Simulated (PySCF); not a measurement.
C6H5CuF3N: core ionisation energies

Cu(py)(CF3), C6H5CuF3N (singlet state).
Cartesian coordinates in Å at the PBE0-D3(BJ)/def2-SVP level; atoms count from 1:
```
atom  x, y, z in Å
Cu1    0.0190    0.0323   -1.8315
N2    -0.0118   -0.0162    0.1045
C3    -0.5534    0.9916    0.8030
C4    -0.5882    1.0003    2.1920
C5    -0.0385   -0.0765    2.8832
C6     0.5249   -1.1226    2.1566
C7     0.5173   -1.0530    0.7691
H8    -0.9729    1.8164    0.2215
H9    -1.0417    1.8424    2.7174
H10   -0.0499   -0.1006    3.9753
H11    0.9675   -1.9874    2.6536
H12    0.9483   -1.8518    0.1604
C13    0.0546    0.1031   -3.7691
F14   -1.0176   -0.4818   -4.3695
F15    1.1336   -0.5021   -4.3361
F16    0.0744    1.3720   -4.2642
```

Method used: PySCF 2.14.0, delta-SCF UKS SCAN, pcX-2 on the ionised atom (unc-x2c-TZVPall on a metal), pcseg-1 elsewhere, spin-free X2C. Vertical ΔSCF values, vacuum level as zero.

**Question.** Give the core binding energies atom by atom.

**Answer.** 
```csv
atom(s),bonded to,level,binding energy (eV),2p1/2 (eV),count
Cu1,N and C,Cu 2p3/2,938.04,958.69,1
F14/F15/F16,C,F 1s,691.65,–,3
C13,3 F and Cu,C 1s,295.09,–,1
```

**Question.** Express the binding energy of C 1s of C13 in atomic units and per mole.

**Answer.** 295.09 eV = 10.8444 Eh = 28472 kJ/mol.

One atom of each set of topologically equivalent atoms was ionised and stands for the set; in this conformer not all members are related by symmetry, and their own values weren't computed. The list is incomplete; no value stands for C 1s of C3, C4, C5, C6, C7 (hole states with ⟨S²⟩ of 1 or more are left out). Spin–orbit coupling isn't in the SCF: each 2p doublet comes from a relaxed spin-free hole plus a matrix of the shell (mean-field spin–orbit coupling and the ground-state 2p splitting), with 2p3/2 averaged over its two sublevels. 2p1/2 minus 2p3/2 (ligand field included): Cu 20.65 eV. Satellites of the metal's 2p lines aren't described. No level of nitrogen is listed. Geometry: PBE0-D3(BJ)/def2-SVP; no solvent, vibrations or thermal averaging. Metal 2p energies of this one-determinant scheme are less reliable than its 1s energies.

The PySCF run behind this (16 atoms in its input) took 2.8 min on 2 threads of AMD EPYC 9R45, with a peak memory of 1.1 GiB. The host was shared with other jobs.
